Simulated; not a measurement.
Correlation energies from several functionals, in hartree. Species: Bi [Hg] 6p3; Co4+ [Ar] 3d5; Ra [Rn] 7s2. All-electron calculation, non-relativistic Kohn-Sham, PBE, spin-polarised, spherical densities, point nucleus. Program: a radial shooting solver on a logarithmic mesh with Libxc functionals. Every spin shell is full or empty, so the densities are truly spherical. Functionals are evaluated on that one density, not self-consistently.

functional       Bi      Co4+       Ra
PW92        -8.6277   -2.0648  -9.1827
VWN5        -8.6630   -2.0752  -9.2186
PZ          -8.6340   -2.0524  -9.1939
Wigner      -4.4164   -1.1432  -4.7333
Chachiyo    -8.5332   -2.0254  -9.0854
PBEsol      -5.6973   -1.2005  -6.0715
LYP         -4.4765   -1.0681  -4.7557
P86         -5.7220   -1.1840  -6.1086
OP (B88)    -4.3855   -1.0374  -4.6606
SCAN        -5.1222   -1.0330  -5.4679
r2SCAN      -5.1400   -1.0409  -5.4885
Tao-Mo      -4.9765  -0.98648  -5.3085

Timing: 3 timed runs behind this needed 0.22 to 0.46 s of wall time each, on one thread (processor not recorded).
